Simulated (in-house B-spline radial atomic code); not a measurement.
Ionisation energies along the 66-electron series, configuration 1s2 2s2 2p6 3s2 3p6 3d10 4s2 4p6 4d10 4f14 5s2 5p1/2(2) 5p3/2(2), as differences of self-consistent energies. Dirac energy differences include first-order Breit, QED and recoil terms. NIST's values go from ground level to ground level; the uncertainty of those that are theory runs from under 0.1 % in few-electron ions to several per cent in heavy many-electron ones. Computed with a B-spline radial code for spherical atoms: Dirac-Hartree-Fock, jj configuration that fills j = l - 1/2 first, finite nuclei.

A number in brackets counts the electrons of a j subshell.

```json
{"ion": "W8+", "configuration after": "[Kr] 4d10 4f14 5s2 5p1/2(2) 5p3/2(1)", "ionisation energy (eV)": "157.3", "IE/(q+1)² (eV)": "1.9421", "-ε less Coulomb ΔSCF (eV)": "0.57915", "Breit and QED recoil part (eV)": "-0.13235", "tabulated value (eV)": "160.2", "tabulated kind": "semi-empirical", "computed minus tabulated (eV)": "-2.9"}
{"ion": "Re9+", "configuration after": "[Kr] 4d10 4f14 5s2 5p1/2(2) 5p3/2(1)", "ionisation energy (eV)": "181.5", "IE/(q+1)² (eV)": "1.8148", "-ε less Coulomb ΔSCF (eV)": "0.55898", "Breit and QED recoil part (eV)": "-0.15092", "tabulated value (eV)": "187", "tabulated kind": "tabulated theory", "computed minus tabulated (eV)": "-5.5"}
{"ion": "Os10+", "configuration after": "[Kr] 4d10 4f14 5s2 5p1/2(2) 5p3/2(1)", "ionisation energy (eV)": "207.0", "IE/(q+1)² (eV)": "1.7104", "-ε less Coulomb ΔSCF (eV)": "0.54354", "Breit and QED recoil part (eV)": "-0.17127", "tabulated value (eV)": "213", "tabulated kind": "tabulated theory", "computed minus tabulated (eV)": "-6.0"}
{"ion": "Ir11+", "configuration after": "[Kr] 4d10 4f14 5s2 5p1/2(2) 5p3/2(1)", "ionisation energy (eV)": "233.7", "IE/(q+1)² (eV)": "1.623", "-ε less Coulomb ΔSCF (eV)": "0.53155", "Breit and QED recoil part (eV)": "-0.19339", "tabulated value (eV)": "240", "tabulated kind": "tabulated theory", "computed minus tabulated (eV)": "-6.3"}
{"ion": "Pt12+", "configuration after": "[Kr] 4d10 4f14 5s2 5p1/2(2) 5p3/2(1)", "ionisation energy (eV)": "261.7", "IE/(q+1)² (eV)": "1.5487", "-ε less Coulomb ΔSCF (eV)": "0.52216", "Breit and QED recoil part (eV)": "-0.21727", "tabulated value (eV)": "269", "tabulated kind": "tabulated theory", "computed minus tabulated (eV)": "-7.3"}
{"ion": "Au13+", "configuration after": "[Kr] 4d10 4f14 5s2 5p1/2(2) 5p3/2(1)", "ionisation energy (eV)": "291.0", "IE/(q+1)² (eV)": "1.4847", "-ε less Coulomb ΔSCF (eV)": "0.51476", "Breit and QED recoil part (eV)": "-0.24292", "tabulated value (eV)": "299", "tabulated kind": "tabulated theory", "computed minus tabulated (eV)": "-8.0"}
{"ion": "Hg14+", "configuration after": "[Kr] 4d10 4f14 5s2 5p1/2(2) 5p3/2(1)", "ionisation energy (eV)": "321.5", "IE/(q+1)² (eV)": "1.4289", "-ε less Coulomb ΔSCF (eV)": "0.50892", "Breit and QED recoil part (eV)": "-0.27036", "tabulated value (eV)": "332", "tabulated kind": "tabulated theory", "computed minus tabulated (eV)": "-10.5"}
{"ion": "Tl15+", "configuration after": "[Kr] 4d10 4f14 5s2 5p1/2(2) 5p3/2(1)", "ionisation energy (eV)": "353.2", "IE/(q+1)² (eV)": "1.3798", "-ε less Coulomb ΔSCF (eV)": "0.50432", "Breit and QED recoil part (eV)": "-0.29961", "tabulated value (eV)": "366", "tabulated kind": "tabulated theory", "computed minus tabulated (eV)": "-12.8"}
{"ion": "Pb16+", "configuration after": "[Kr] 4d10 4f14 5s2 5p1/2(2) 5p3/2(1)", "ionisation energy (eV)": "386.2", "IE/(q+1)² (eV)": "1.3363", "-ε less Coulomb ΔSCF (eV)": "0.50072", "Breit and QED recoil part (eV)": "-0.33072", "tabulated value (eV)": "401", "tabulated kind": "tabulated theory", "computed minus tabulated (eV)": "-14.8"}
{"ion": "Bi17+", "configuration after": "[Kr] 4d10 4f14 5s2 5p1/2(2) 5p3/2(1)", "ionisation energy (eV)": "420.4", "IE/(q+1)² (eV)": "1.2974", "-ε less Coulomb ΔSCF (eV)": "0.49794", "Breit and QED recoil part (eV)": "-0.3637", "tabulated value (eV)": "436", "tabulated kind": "tabulated theory", "computed minus tabulated (eV)": "-15.6"}
{"ion": "Po18+", "configuration after": "[Kr] 4d10 4f14 5s2 5p1/2(2) 5p3/2(1)", "ionisation energy (eV)": "455.7", "IE/(q+1)² (eV)": "1.2624", "-ε less Coulomb ΔSCF (eV)": "0.49584", "Breit and QED recoil part (eV)": "-0.3986", "tabulated value (eV)": "473", "tabulated kind": "tabulated theory", "computed minus tabulated (eV)": "-17.3"}
{"ion": "At19+", "configuration after": "[Kr] 4d10 4f14 5s2 5p1/2(2) 5p3/2(1)", "ionisation energy (eV)": "492.3", "IE/(q+1)² (eV)": "1.2308", "-ε less Coulomb ΔSCF (eV)": "0.4943", "Breit and QED recoil part (eV)": "-0.43544", "tabulated value (eV)": "510", "tabulated kind": "tabulated theory", "computed minus tabulated (eV)": "-17.7"}
{"ion": "Rn20+", "configuration after": "[Kr] 4d10 4f14 5s2 5p1/2(2) 5p3/2(1)", "ionisation energy (eV)": "530.1", "IE/(q+1)² (eV)": "1.202", "-ε less Coulomb ΔSCF (eV)": "0.49323", "Breit and QED recoil part (eV)": "-0.47426", "tabulated value (eV)": "550", "tabulated kind": "tabulated theory", "computed minus tabulated (eV)": "-19.9"}
{"ion": "Fr21+", "configuration after": "[Kr] 4d10 4f14 5s2 5p1/2(2) 5p3/2(1)", "ionisation energy (eV)": "569.1", "IE/(q+1)² (eV)": "1.1758", "-ε less Coulomb ΔSCF (eV)": "0.49257", "Breit and QED recoil part (eV)": "-0.5151", "tabulated value (eV)": "590", "tabulated kind": "tabulated theory", "computed minus tabulated (eV)": "-20.9"}
{"ion": "Ra22+", "configuration after": "[Kr] 4d10 4f14 5s2 5p1/2(2) 5p3/2(1)", "ionisation energy (eV)": "609.3", "IE/(q+1)² (eV)": "1.1517", "-ε less Coulomb ΔSCF (eV)": "0.49224", "Breit and QED recoil part (eV)": "-0.55803", "tabulated value (eV)": "630", "tabulated kind": "tabulated theory", "computed minus tabulated (eV)": "-20.7"}
{"ion": "Ac23+", "configuration after": "[Kr] 4d10 4f14 5s2 5p1/2(2) 5p3/2(1)", "ionisation energy (eV)": "650.7", "IE/(q+1)² (eV)": "1.1296", "-ε less Coulomb ΔSCF (eV)": "0.49221", "Breit and QED recoil part (eV)": "-0.60304", "tabulated value (eV)": "670", "tabulated kind": "tabulated theory", "computed minus tabulated (eV)": "-19.3"}
{"ion": "Th24+", "configuration after": "[Kr] 4d10 4f14 5s2 5p1/2(2) 5p3/2(1)", "ionisation energy (eV)": "693.2", "IE/(q+1)² (eV)": "1.1092", "-ε less Coulomb ΔSCF (eV)": "0.49244", "Breit and QED recoil part (eV)": "-0.65021", "tabulated value (eV)": "720", "tabulated kind": "tabulated theory", "computed minus tabulated (eV)": "-26.8"}
{"ion": "Pa25+", "configuration after": "[Kr] 4d10 4f14 5s2 5p1/2(2) 5p3/2(1)", "ionisation energy (eV)": "737.0", "IE/(q+1)² (eV)": "1.0902", "-ε less Coulomb ΔSCF (eV)": "0.49289", "Breit and QED recoil part (eV)": "-0.69955", "tabulated value (eV)": "760", "tabulated kind": "tabulated theory", "computed minus tabulated (eV)": "-23.0"}
{"ion": "U26+", "configuration after": "[Kr] 4d10 4f14 5s2 5p1/2(2) 5p3/2(1)", "ionisation energy (eV)": "782.0", "IE/(q+1)² (eV)": "1.0727", "-ε less Coulomb ΔSCF (eV)": "0.49354", "Breit and QED recoil part (eV)": "-0.75116", "tabulated value (eV)": "800", "tabulated kind": "tabulated theory", "computed minus tabulated (eV)": "-18.0"}
{"ion": "Np27+", "configuration after": "[Kr] 4d10 4f14 5s2 5p1/2(2) 5p3/2(1)", "ionisation energy (eV)": "828.1", "IE/(q+1)² (eV)": "1.0563", "-ε less Coulomb ΔSCF (eV)": "0.49436", "Breit and QED recoil part (eV)": "-0.80498", "tabulated value (eV)": "850", "tabulated kind": "tabulated theory", "computed minus tabulated (eV)": "-21.9"}
{"ion": "Pu28+", "configuration after": "[Kr] 4d10 4f14 5s2 5p1/2(2) 5p3/2(1)", "ionisation energy (eV)": "875.5", "IE/(q+1)² (eV)": "1.041", "-ε less Coulomb ΔSCF (eV)": "0.49532", "Breit and QED recoil part (eV)": "-0.86119", "tabulated value (eV)": "890", "tabulated kind": "tabulated theory", "computed minus tabulated (eV)": "-14.5"}
```

Time and hardware: 42 timed runs behind this took 0.66 to 2.6 s of wall time each (median 1.1 s), on one thread (processor not recorded).
